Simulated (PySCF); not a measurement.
Several orderings of computed values.

All species are isolated and taken at one optimised geometry, non-relativistic unless stated. Electronic properties by PySCF.

The conformers computed, where there is a choice (atom-mapped SMILES and torsion angles):
- `[CH3:1][C:2](=[O:3])[P:4]([CH3:5])[CH:6]1[CH2:7][CH2:8][CH2:9]1`: C1–C2–P4–C5 179°, C2–P4–C6–C7 167°
- `[CH3:1][CH2:2][CH2:3][P@@:4]1(=[O:5])[CH:6]=[C:7]1[CH2:8][CH3:9]`: C1–C2–C3–P4 60°, C2–C3–P4–O5 51°, C6–C7–C8–C9 0°
- `[CH3:1][N:2]([CH3:3])[Si@@H:4]([F:5])[CH2:6]/[CH:7]=[CH:8]\[F:9]`: C1–N2–Si4–F5 -164°, N2–Si4–C6–C7 -50°, Si4–C6–C7–C8 109°
- `[CH3:1][C:2]#[C:3][P@@H:4](=[O:5])[CH2:6][CH:7]([CH3:8])[CH3:9]`: C3–P4–C6–C7 -170°, P4–C6–C7–C8 -61°
- `[CH3:1][CH2:2][O:3][C@@H:4]1[SiH2:5][O:6][Si@@H:7]1[O:8][SiH3:9]`: C1–C2–O3–C4 -69°, C2–O3–C4–Si5 -172°, O6–Si7–O8–Si9 -50°
- `[CH3:1][C@H:2]1[CH2:3][P@:4](=[O:5])([CH:6]2[CH2:7][CH2:8]2)[CH2:9]1`: C3–P4–C6–C7 105°
- `[CH2:1]=[CH:2][P@@:3]([CH3:4])(=[O:5])[CH:6]1[CH2:7][CH2:8][CH2:9]1`: C1–C2–P3–C4 -127°, C2–P3–C6–C7 -173°

The conformers of `O=P12CCC(CC1)CC2` and `O=[PH]1CCP(C(F)(F)F)CC1` aren't listed.

Task: Rank by HOMO–LUMO gap, highest first (PBE0/pcSseg-1 at GFN2-xTB geometries).
A. `CCC[P@@]1(=O)C=C1CC` (C7H13OP)
B. `CN(C)[Si@@H](F)C/C=C\F` (C5H11F2NSi)
C. `FP` (FH2P)
D. `O=P12CCC(CC1)CC2` (C7H13OP)
E. `CC(=O)P(C)C1CCC1` (C7H13OP)

Result: D (7.90 eV), C (7.31 eV), B (6.92 eV), A (6.72 eV), E (5.75 eV).

Task: Give the two extremes of that set in kcal/mol.

Result: `CC(=O)P(C)C1CCC1`: 133 kcal/mol; `O=P12CCC(CC1)CC2`: 182 kcal/mol.

Task: Rank by HOMO energy, highest first (PBE0/pcSseg-1 at GFN2-xTB geometries).
A. `O=[PH]1CCP(C(F)(F)F)CC1` (C5H9F3OP2)
B. `CCO[C@@H]1[SiH2]O[Si@@H]1O[SiH3]` (C3H12O3Si3)
C. `C[C@H]1C[P@](=O)(C2CC2)C1` (C7H13OP)
D. `FP` (FH2P)
E. `CN(C)[Si@@H](F)C/C=C\F` (C5H11F2NSi)
F. `CCC[P@@]1(=O)C=C1CC` (C7H13OP)
G. `CC#C[P@@H](=O)CC(C)C` (C7H13OP)

Result: E (-6.57 eV), B (-6.76 eV), F (-7.01 eV), C (-7.49 eV), G (-7.62 eV), A (-7.75 eV), D (-7.97 eV).

Task: Rank by dipole moment, lowest first (PBE0/pcSseg-1 at GFN2-xTB geometries).
A. `CN(C)[Si@@H](F)C/C=C\F`
B. `CCO[C@@H]1[SiH2]O[Si@@H]1O[SiH3]`
C. `C[C@H]1C[P@](=O)(C2CC2)C1`
D. `C=C[P@@](C)(=O)C1CCC1`
E. `CCC[P@@]1(=O)C=C1CC`

Result: A (0.87 D), B (2.13 D), D (3.60 D), C (3.98 D), E (4.18 D).

Task: By how much do the two ends of that ranking differ?

Result: By 3.31 D, between `CCC[P@@]1(=O)C=C1CC` and `CN(C)[Si@@H](F)C/C=C\F`.

Task: Rank by smallest rotational constant, highest first (GFN2-xTB).
A. `FP` (FH2P)
B. `C=C[P@@](C)(=O)C1CCC1` (C7H13OP)
C. `C[C@H]1C[P@](=O)(C2CC2)C1` (C7H13OP)
D. `CC#C[P@@H](=O)CC(C)C` (C7H13OP)
E. `CCO[C@@H]1[SiH2]O[Si@@H]1O[SiH3]` (C3H12O3Si3)
F. `C(=C/F)/C[Si@@H](N(C)C)F` (C5H11F2NSi)

Result: A (14.678 GHz), B (0.883 GHz), C (0.817 GHz), F (0.730 GHz), E (0.653 GHz), D (0.538 GHz).

Timing: 10 timed runs behind this (PBE0/pcSseg-1 NMR shielding; inputs of 4 to 22 atoms) needed 2.8 s to 2.6 min of wall time each (median 73 s), on one thread of various Arm Neoverse and Intel Xeon processors (where recorded). Some hosts were shared with other jobs.
